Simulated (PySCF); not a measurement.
Compound: C4H5I.
SMILES with atom numbers: `[CH2:1]=[C:2]=[CH:3][CH2:4][I:5]` (hydrogens: H6, H7 on C1; H8 on C3; H9, H10 on C4)

Method: PBE0-D3(BJ)/def2-SVP geometry optimisation, gas phase, def2 core potentials past Kr (PySCF 2.14.0); density fitting, grid level 1; the optimiser is geomeTRIC in internal coordinates, started from a GFN2-xTB structure with every atom displaced at random (about 0.01 Å).

Step 0: E = -12320.7519 eV
```
atom  x, y, z in Å  |  force x, y, z in eV/Å
C1      1.7437   -1.0022    0.7892   -1.506   2.327  -0.483
C2      0.5986   -0.3563    0.6261    0.977  -0.696   0.249
C3     -0.5514    0.2555    0.4473    1.271  -0.277   0.227
C4     -1.1479    0.4071   -0.8663   -2.346   0.679   0.487
I5     -1.0572    2.4591   -1.6062    0.018   0.025  -0.033
H6      1.7617   -2.0303    0.9802    0.064  -1.950   0.355
H7      2.6795   -0.4635    0.7285    0.455   0.212  -0.014
H8     -1.0227    0.7169    1.2966   -0.450   0.296   0.598
H9     -0.7048   -0.1966   -1.6083    0.748  -0.842  -1.157
H10    -2.2502    0.1922   -0.8118    0.770   0.225  -0.230
```

Step 1: E = -12320.8557 eV
```
atom  x, y, z in Å  |  force x, y, z in eV/Å
C1      1.7667   -0.9824    0.8668   -0.004  -0.612  -0.424
C2      0.6376   -0.4145    0.5336    0.030   0.203   0.454
C3     -0.4998    0.2254    0.3857   -0.161   0.054  -0.049
C4     -1.2266    0.4248   -0.8902    0.278  -0.229  -0.296
I5     -1.0793    2.4891   -1.5889    0.004   0.037  -0.018
H6      1.8108   -2.0683    1.0789    0.007   0.399   0.040
H7      2.7157   -0.4386    0.8163    0.002   0.041   0.067
H8     -0.9453    0.6696    1.2886    0.012  -0.053  -0.072
H9     -0.8251   -0.1898   -1.7167   -0.097   0.186   0.248
H10    -2.3055    0.2664   -0.7988   -0.072  -0.027   0.050
```

Step 2: E = -12320.8800 eV
```
atom  x, y, z in Å  |  force x, y, z in eV/Å
C1      1.7438   -0.9918    0.8079    0.038  -0.063  -0.175
C2      0.6081   -0.3922    0.5648    0.082   0.012   0.576
C3     -0.5304    0.2513    0.4390    0.126  -0.117  -0.289
C4     -1.1968    0.4156   -0.8730   -0.156   0.052  -0.029
I5     -1.0490    2.4711   -1.6100   -0.008  -0.005  -0.006
H6      1.8113   -2.0629    1.0373   -0.088   0.064  -0.033
H7      2.6869   -0.4360    0.7618    0.011   0.020  -0.007
H8     -0.9968    0.6923    1.3299    0.008  -0.014  -0.066
H9     -0.7496   -0.2045   -1.6598    0.000   0.042   0.049
H10    -2.2781    0.2388   -0.8228   -0.013   0.009  -0.018
```

Step 3: E = -12320.8931 eV
```
atom  x, y, z in Å  |  force x, y, z in eV/Å
C1      1.7552   -1.0013    0.7990    0.038   0.246   0.059
C2      0.6226   -0.3826    0.6015   -0.112   0.064  -0.035
C3     -0.5164    0.2512    0.4270    0.062  -0.046  -0.019
C4     -1.1985    0.4186   -0.8783   -0.079   0.066   0.127
I5     -1.0818    2.4802   -1.6109    0.000  -0.050   0.025
H6      1.7913   -2.0608    1.0483    0.000  -0.238  -0.020
H7      2.7064   -0.4563    0.7670   -0.025  -0.023  -0.044
H8     -0.9992    0.6919    1.3053   -0.038   0.060   0.072
H9     -0.7511   -0.1880   -1.6657    0.076  -0.098  -0.165
H10    -2.2792    0.2288   -0.8179    0.076   0.020   0.000
```

Q: Estimate the geometry and energy of step 4. (The exact step hangs on the optimiser's Hessian estimate; all steps are aligned on step 3, rigid shifts and turns removed.)

A: E = -12320.8981 eV, largest force 0.087 eV/Å
```
atom  x, y, z in Å  |  force x, y, z in eV/Å
C1      1.7478   -0.9927    0.7957    0.000   0.056   0.007
C2      0.6139   -0.3702    0.6189   -0.024   0.049   0.026
C3     -0.5253    0.2610    0.4465    0.031  -0.038  -0.019
C4     -1.1871    0.4124   -0.8710   -0.037   0.033   0.039
I5     -1.0727    2.4654   -1.6139    0.001   0.018  -0.003
H6      1.7760   -2.0641    1.0118    0.027  -0.082  -0.001
H7      2.7023   -0.4561    0.7449   -0.016  -0.016  -0.010
H8     -1.0175    0.7059    1.3198   -0.013   0.021   0.004
H9     -0.7223   -0.1975   -1.6511    0.024  -0.035  -0.039
H10    -2.2657    0.2177   -0.8263    0.006  -0.007  -0.003
```

The energy changes by -0.0050 eV. The first-order estimate −F·Δx gives -0.0084 eV and the mean of the old and new forces, exact on a quadratic surface, -0.0050 eV. The step makes an angle of 77° with the force vector and moves no atom by more than 0.040 Å.

The cost below is that of the whole optimisation. The run took 34 s on one thread of an Arm Neoverse V2 (shared host), and the process peaked at 0.45 GiB of memory.
